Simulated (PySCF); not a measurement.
Match the calculated data to a structure.

All candidates are C4H7NO2.

| technique | computed result |
| --- | --- |
| Rotational structure | rotational constants A, B, C: 4.474, 1.728, 1.573 GHz [GFN2-xTB] |
| Triplet | lowest triplet excitation (Tamm–Dancoff): 4.37 eV [TDA CAM-B3LYP/def2-SVPD] |
| NMR, other nuclei | isotropic shieldings of nuclei other than C and H, by class: -104 (1 N), -95 (1 O), 118 (1 O) ppm [GIAO PBE0/pcSseg-1] |
| Dipole | 3.07 D [CAM-B3LYP/def2-SVPD] |
| 13C NMR | chemical shifts (computed TMS as zero) by class: 176.9 (1 C), 174.6 (1 C), 41.3 (1 C), 31.9 (1 C) ppm [GIAO PBE0/pcSseg-1] |
| UV, strongest line | among the 8 lowest singlet transitions: S6 at 7.80 eV (159 nm, f = 0.047) [TDDFT CAM-B3LYP/def2-SVPD] |
| 1H NMR | chemical shifts (computed TMS as zero) by class: 11.03 (1 H), 7.68 (1 H), 6.18 (1 H), 2.54 (2 H), 2.37 (2 H) ppm [GIAO PBE0/pcSseg-1] |

Gas-phase values; electronic properties from PySCF, density fitting. Levels stand in brackets. The structure is a single GFN2-xTB conformer in the gas phase; no vibrational or solvent corrections. NMR classes are plain means over equivalent atoms (diastereotopic ones count apart unless rotation or inversion swaps them), as if these changed places fast.

Problem. Which candidate is it?
A. `C=COCC(N)=O`
B. `COCOCC#N`
C. `[H]/N=C\CCC(=O)O`

Solution. C. It is `[H]/N=C\CCC(=O)O`. Numbering: `[H]/[N:1]=[CH:2]\[CH2:3][CH2:4][C:5](=[O:6])[OH:7]`. Its formula, C4H7NO2, gives 2 degrees of unsaturation: 0 rings and 2 π bonds in the structure found. 4 carbons fall into 4 classes; from least to most shielded: carboxylic acid carbon [C5] (176.9 ppm), imine carbon [C2] (174.6 ppm), chain CH2 carbon [C3] (41.3 ppm), sp3 carbon next to a carbonyl [C4] (31.9 ppm). Hydrogen classes from least to most shielded: 1 H on an imine nitrogen, N1 (11.03 ppm), 1 H on an imine carbon, C2 (7.68 ppm), 1 H on an acid hydroxyl oxygen, O7 (6.18 ppm), 2 H on an sp3 carbon next to a carbonyl, C4 (2.54 ppm), 2 H on a chain CH2 carbon, C3 (2.37 ppm). The other shieldings belong to: -104 ppm, imine nitrogen [N1]; -95 ppm, acid carbonyl oxygen [O6]; 118 ppm, acid hydroxyl oxygen [O7]. The optimised geometry has point group C1 and is an asymmetric top.

The others, at the same levels:
- `C=COCC(N)=O` fails: its computed 13C shifts are 168.1 (1 C), 158.1 (1 C), 90.4 (1 C), 68.3 (1 C) ppm, 1H shifts are 6.75 (1 H), 6.22 (1 H), 4.73 (1 H), 4.38 (1 H), 4.24 (1 H), 4.03 (2 H) ppm and rotational constant A is 7.397 GHz (against 4.474 GHz).
- `COCOCC#N` fails: its computed 13C shifts are 120.5 (1 C), 97.2 (1 C), 57.3 (1 C), 51.3 (1 C) ppm, 1H shifts are 4.96 (2 H), 4.40 (2 H), 3.56 (3 H) ppm and rotational constant A is 7.489 GHz (against 4.474 GHz).

Each candidate is one conformer, not necessarily the lowest. The conformers computed, where there is a choice (atom-mapped SMILES and torsion angles):
- `[H]/[N:1]=[CH:2]\[CH2:3][CH2:4][C:5](=[O:6])[OH:7]`: N1–C2–C3–C4 -117°, C2–C3–C4–C5 70°, C3–C4–C5–O6 36°, H–O7–C5–C4 -179°
- `[CH2:1]=[CH:2][O:3][CH2:4][C:5]([NH2:6])=[O:7]`: C1–C2–O3–C4 0°, C2–O3–C4–C5 180°, O3–C4–C5–N6 0°, H–N6–C5–C4 180°, H–N6–C5–C4 0°
- `[CH3:1][O:2][CH2:3][O:4][CH2:5][C:6]#[N:7]`: C1–O2–C3–O4 -70°, O2–C3–O4–C5 -66°, C3–O4–C5–C6 -73°

Wall times with 14 atoms in the input: PBE0/pcSseg-1 NMR shielding (3 runs), 16 to 46 s each; TDDFT CAM-B3LYP/def2-SVPD, 29 s; TDDFT PBE0/def2-SVPD (2 runs), 46 to 67 s each. They ran on one thread of various AMD EPYC, Arm Neoverse and Intel Xeon processors. The times give a sense of scale, and aren't a controlled comparison. The hosts were shared with other jobs, which can slow a run.
